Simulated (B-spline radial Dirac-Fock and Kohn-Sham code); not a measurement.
X-ray scattering factor of Pd⁺

System: palladium as Pd⁺, [Kr] 4d9, inside a Watson sphere of charge -1 and radius 2.7 Å (a model of the Madelung potential; inside it an electron's potential energy is raised by 5.3 eV).

Model: configuration-average Dirac-Fock orbitals. Program: a radial finite-basis atomic code. f₀ is the Fourier transform of the spherical electron density, S the Waller-Hartree incoherent function, and s = sin θ/λ. The electron scattering factor follows from the Mott-Bethe formula f_e = 0.023934 Å⁻¹·(Z − f₀)/s².

```csv
s (Å⁻¹),f₀,S,f_e (Å)
0,45.000,0.000,–
0.09,43.030,2.149,8.775
0.11,42.147,3.006,7.621
0.13,41.156,3.902,6.860
0.16,39.524,5.245,6.055
0.19,37.794,6.530,5.441
0.22,36.036,7.733,4.927
0.26,33.742,9.222,4.340
0.31,31.070,10.958,3.718
0.37,28.254,12.937,3.103
0.45,25.196,15.443,2.459
0.53,22.832,17.758,1.974
0.63,20.579,20.292,1.533
0.75,18.483,22.773,1.171
0.9,16.271,25.197,0.878
1.07,13.976,27.401,0.669
1.28,11.431,29.686,0.505
1.52,9.116,31.880,0.382
1.81,7.241,34.037,0.283
2.16,5.966,36.061,0.205
2.57,5.127,37.844,0.148
3.06,4.375,39.424,0.106
3.65,3.535,40.795,0.076
```

f₀ starts at the number of electrons, 45, and has fallen to half at s ≈ 0.54 Å⁻¹. The sum of ⟨r²⟩ over the electrons is 35.25 bohr². For an ion f_e diverges as s goes to zero, because of the net charge.

Values without a named source are computed, but for edge energies of neutral atoms, which are taken from tables.
